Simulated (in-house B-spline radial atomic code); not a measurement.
RPA and G0W0 on LDA VWN5: Lr²⁺

Configuration [Rn] 5f14 7s1, highest spin, mean-field start LDA VWN5. Computed with an all-electron radial atomic-structure program (B-spline basis): all electrons, scalar-relativistic (spin-free one-electron X2C), finite nucleus, each spin shell either full or empty, empty states to l = 9 with an (l + 1/2)⁻⁴ tail; G0W0 by contour deformation at full frequency.

Without the two-electron picture change, the correlation of inner shells comes somewhat too large for so heavy an element.

RPA overbinds a lone outer s electron by self-correlation, and G0W0 tends to as well.

Command:
```bash
python run_gw.py task.json out
```
Settings (radii: box in bohr, nucleus in fm):
```
Z                        103
electrons                101
configuration            [Rn] 5f14 7s1
hamiltonian              x2c
method                   lda,vwn
lmax                     9
rms_radius               5.94651
spin_polarised           True
box_radius               17.55
intervals                68
ion_configuration        [Rn] 5f14
```

Run time, properties included: 35 s on 1 thread of Arm Neoverse N1 (shared host).

Energies (hartree):

| term | value |
| --- | --- |
| mean-field total | -37533.68026 |
| Hartree-Fock functional on these orbitals | -37542.78703 |
| direct second order | -11.586 |
| second-order exchange | 2.7718 |
| SOSEX correction | 2.5699 |

Task: What is the RPA correlation energy, and what remains with SOSEX?

Result: RPA gives -9.9215 hartree (-2.67 eV per electron); RPA + SOSEX gives -7.3517, and the second-order doubles -8.8146 hartree (no singles). RPA lacks exchange-type terms and so overcorrelates at short range.

Quasi-particle levels (eV):

| level | occupied | mean field | Σx - vxc | Σc | QP weight | G0W0 |
| --- | --- | --- | --- | --- | --- | --- |
| 7s up | yes | -18.878 | -1.83 | ? | ? | ? |
| 7s down | no | -17.992 | 5.56 | -2.60 | 0.790 | -15.036 |

G0W0 = mean field + (Σx - vxc) + Σc, with Σc (partial-wave tail included) taken at the quasi-particle energy. Only the outer levels were computed. Levels of low weight are left out.

Task: Where does G0W0 put 7s up?

Result: At -22.310 eV, with Σc = -1.60 eV and a quasi-particle weight of 0.939. The tabulated removal energy is 21.8 ± 0.04 eV (NIST, tabulated theory); the calculation leaves out spin-orbit coupling, Breit and QED terms, and what these don't explain is the method's own error.

Task: What does it cost to remove one electron (to [Rn] 5f14) by differences of total energies, each species on its own start (correlation terms add to the Hartree-Fock functional)?

Result: LDA VWN5 22.253 eV, Hartree-Fock functional 20.409 eV, + RPA 22.164 eV, + RPA + SOSEX 21.557 eV, + second order 22.989 eV. Tabulated: 21.8 ± 0.04 eV (NIST, tabulated theory); the calculation leaves out spin-orbit coupling, Breit and QED terms, and what these don't explain is the method's own error.
